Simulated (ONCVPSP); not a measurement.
## LDA (Perdew-Zunger) ONCV dataset for bromine, scalar-relativistic all-electron reference.

ONCVPSP 4.0.1 input, shortened (lines: element, Z, core and valence counts, functional; n l f; lmax; l rc ep ncon nbas qcut; lloc lpopt rc5 dvloc0; l nproj debl; icmod fcfact rcfact), LDA (Perdew-Zunger), scalar-relativistic:

```
  Br 35.00    6    2        3      upf
    1    0    2.00
    2    0    2.00
    2    1    6.00
    3    0    2.00
    3    1    6.00
    3    2   10.00
    4    0    2.00
    4    1    5.00
    1
    0    1.15    0.00    4    7    5.50
    1    1.80    0.00    5    8    4.00
    4    1    0.80    2.00
    0    2    1.10
    1    1    1.70
    1    0.40    0.00
```

Does this generation succeed?

No. ONCVPSP 4.0.1 stopped with "optimize: ERROR ps0norm > uunorm, code will stop": the continuity conditions at rc already need more norm inside rc than the all-electron wave has, so norm conservation cannot be met. It happened in the s channel.

The ONCVPSP run behind this lasted 0.24 s of wall time on one thread (processor not recorded).
